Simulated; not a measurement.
Reactions of `CB(C)C=O`.

Program: an electronic-structure code. Geometries: PBE0-D4/def2-TZVP. ΔE: electronic, gas phase. CCSD(T)/CBS adds triple-zeta CCSD(T) − MP2 to the extrapolated MP2 energy (def2 sets, frozen cores). This one scheme is used for every species. Functionals use def2-TZVPP. Elements past krypton have def2 core potentials. For Cd, Mg, Se, Sn outer-core shells are correlated without core-valence functions, which leaves a few kJ/mol of doubt a bond. Scalar relativity is left out up to krypton. One conformer a species, not always the lowest.

```
                                                            reaction  ωB97M-V (kcal/mol)  PBE0-D4 (kcal/mol)  CCSD(T)/CBS(def2) (kcal/mol)
                       `CB(C)C=O` + `N[SiH3]` → `O=CN[SiH3]` + `CBC`               -12.0               -13.0                         -11.0
       `CB(C)C=O` + `C[CH2][Cd][CH3]` → `C[CH2][Cd][CH2]C` + `CBC=O`                18.4                18.1                          17.5
                     `CB(C)C=O` + `N[SiH3]` → `CB(C)N[SiH3]` + `C=O`               -30.3               -29.7                         -30.8
`CB(C)C=O` + `[OH][SnH]([OH])[OH]` → `C[O][SnH]([OH])[OH]` + `CBC=O`                27.4                27.7                          27.2
                             `CB(C)C=O` + CH₃NH₂ → `CNB(C)C` + `C=O`               -32.6               -32.1                         -32.9
                                `CB(C)C=O` + CH₃SH → `CSC=O` + `CBC`                -5.6                -7.2                          -5.4
                                 `CB(C)C=O` + H₂O → `CB(C)O` + `C=O`               -34.0               -32.5                         -33.0
              `CB(C)C=O` + `[SH][Mg][Cl]` → `C[S][Mg][Cl]` + `CBC=O`                21.1                20.8                          20.5
                            `CB(C)C=O` + H₂Se → `CB(C)[SeH]` + `C=O`               -19.0               -20.0                         -21.1
                `CB(C)C=O` + `[OH][Sn][F]` → `C[O][Sn][F]` + `CBC=O`                24.0                24.2                          24.2
```

Largest T1 diagnostic: 0.018, for `[OH][Sn][F]`.

Wall-clock times of runs on species here (3 to 15 atoms): PBE0-D4/def2-TZVPP single point (23 runs), 0.2 to 8 s each on 2 to 4 threads, plus one NVIDIA H100 GPU for one of the runs; PBE0-D4/def2-TZVP vibrational analysis (23 runs), 0.8 s to 5.1 min each on 2 to 4 threads, plus one NVIDIA H100 GPU for one of the runs. They ran on various AMD EPYC, Arm Neoverse and Intel Xeon processors (where recorded). Some hosts and some GPUs were shared, so the times are rough. The program was a development build.
